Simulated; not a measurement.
**Nudged elastic band run: Zr4Se9**

The input (input.yaml):

```yaml
crystal:
  lattice:
    - [7.6, 0.0, 0.0]
    - [-3.8, 6.581793, 0.0]
    - [0.0, 0.0, 14.9]
  atoms:
    - { symbol: Zr, position: [0.01018803, 0.00820476, 0.19024773] }
    - { symbol: Se, position: [0.39262712, 0.18854231, 0.26558872] }
    - { symbol: Se, position: [0.15597433, 0.31309653, 0.070984] }
    - { symbol: Zr, position: [0.01049777, 0.51032696, 0.16191967] }
    - { symbol: Se, position: [0.33403454, 0.66045447, 0.26176525] }
    - { symbol: Se, position: [0.1482647, 0.83757165, 0.06525042] }
    - { symbol: Zr, position: [0.48847191, -0.00670372, 0.1509878] }
    - { symbol: Se, position: [0.78342617, 0.17903056, 0.28166656] }
    - { symbol: Se, position: [0.67124558, 0.32860385, 0.0551434] }
    - { symbol: Zr, position: [0.51426096, 0.51199757, 0.15549793] }
    - { symbol: Se, position: [0.82219019, 0.64297173, 0.2691037] }
    - { symbol: Se, position: [0.69954317, 0.85260356, 0.06770026] }
    - { symbol: Se, position: [0.03415053, 0.12986687, 0.35112445] }
basis:
  ecutwfc: 420.0
kpoints:
  mp_grid: { grid: [2, 2, 1] }
hamiltonian:
  xc: lda
scf:
  occupations: { method: gaussian, width: 0.05 }
  lower_state_search: "off"
neb:
  images: 7
  f_tol: 0.05
  initial_path: idpp
  max_iterations: 45
  spring: 2.0
  final_atoms:
    - { symbol: Zr, position: [-0.01152809, -0.00670372, 0.1509878] }
    - { symbol: Se, position: [0.28342617, 0.17903056, 0.28166656] }
    - { symbol: Se, position: [0.17124558, 0.32860385, 0.0551434] }
    - { symbol: Zr, position: [0.01426096, 0.51199757, 0.15549793] }
    - { symbol: Se, position: [0.32219019, 0.64297173, 0.2691037] }
    - { symbol: Se, position: [0.19954317, 0.85260356, 0.06770026] }
    - { symbol: Zr, position: [0.51018803, 0.00820476, 0.19024773] }
    - { symbol: Se, position: [0.89262712, 0.18854231, 0.26558872] }
    - { symbol: Se, position: [0.65597433, 0.31309653, 0.070984] }
    - { symbol: Zr, position: [0.51049777, 0.51032696, 0.16191967] }
    - { symbol: Se, position: [0.83403454, 0.66045447, 0.26176525] }
    - { symbol: Se, position: [0.6482647, 0.83757165, 0.06525042] }
    - { symbol: Se, position: [0.53415053, 0.12986687, 0.35112445] }
  order_check: true
```

Command:

```bash
$ dft run input.yaml --threads 2 --pin off --max-ram 5120MiB --backend cpu --events-out ev --progress --plain --runs-dir out
```

Output, in part (warnings, iteration lines):

```
NEB end point (image 0): max|allowed force component| = 2.332e-2 eV/Å (the criterion of neb.relax_end_points is 1.000e-2)
NEB end point (image 8): max|allowed force component| = 2.332e-2 eV/Å (the criterion of neb.relax_end_points is 1.000e-2)
NEB iter   1: max|band force component| = 2.268e0 eV/Å  barrier→ = 1.4800 eV  barrier← = 1.4800 eV  Δτ_max = 0.2000 Å  (92 SCF iters)
NEB iter   2: max|band force component| = 1.246e0 eV/Å  barrier→ = 1.1556 eV  barrier← = 1.1556 eV  Δτ_max = 0.2000 Å  (73 SCF iters)
NEB iter   3: max|band force component| = 1.347e0 eV/Å  barrier→ = 0.9380 eV  barrier← = 0.9380 eV  Δτ_max = 0.0999 Å  (69 SCF iters)
NEB iter   4: max|band force component| = 4.698e-1 eV/Å  barrier→ = 0.9223 eV  barrier← = 0.9223 eV  CI = image 4  Δτ_max = 0.1708 Å  (62 SCF iters)
NEB iter   5: max|band force component| = 1.837e-1 eV/Å  barrier→ = 0.9253 eV  barrier← = 0.9253 eV  CI = image 4  Δτ_max = 0.0953 Å  (60 SCF iters)
NEB iter   6: max|band force component| = 2.328e-1 eV/Å  barrier→ = 0.9234 eV  barrier← = 0.9234 eV  CI = image 4  Δτ_max = 0.0356 Å  (54 SCF iters)
NEB iter   7: max|band force component| = 7.872e-2 eV/Å  barrier→ = 0.9227 eV  barrier← = 0.9227 eV  CI = image 4  Δτ_max = 0.0230 Å  (50 SCF iters)
NEB iter   8: max|band force component| = 5.805e-2 eV/Å  barrier→ = 0.9216 eV  barrier← = 0.9216 eV  CI = image 4  Δτ_max = 0.0479 Å  (46 SCF iters)
NEB iter   9: max|band force component| = 4.238e-2 eV/Å  barrier→ = 0.9211 eV  barrier← = 0.9211 eV  CI = image 4  Δτ_max = 0.0000 Å  (409 SCF iters)
```

The run converged. By the program's own check the climbing image is a first-order saddle point (lowest curvatures found: -0.39 and 0.18 eV/Å²). Limits of this set-up: coarse k mesh, slab without dipole correction.

Final band (atoms are numbered from 1 in the order of the input):

| image | path coordinate (Å) | energy (eV) | Zr1–Se13 (Å) | Zr7–Se13 (Å) |
| --- | --- | --- | --- | --- |
| 0 | 0.00 | 0.00 | 2.54 | 4.78 |
| 1 | 0.74 | 0.01 | 2.56 | 4.74 |
| 2 | 1.47 | 0.05 | 2.67 | 4.41 |
| 3 | 2.21 | 0.71 | 3.42 | 4.34 |
| 4 | 2.95 | 0.92 | 4.18 | 4.18 |
| 5 | 3.55 | 0.79 | 4.33 | 3.57 |
| 6 | 4.16 | 0.25 | 4.38 | 2.90 |
| 7 | 4.76 | 0.02 | 4.61 | 2.60 |
| 8 | 5.36 | 0.00 | 4.78 | 2.54 |

Run time: 17 min on 2 threads of Arm Neoverse V1 (shared host), peak memory 2.5 GiB.
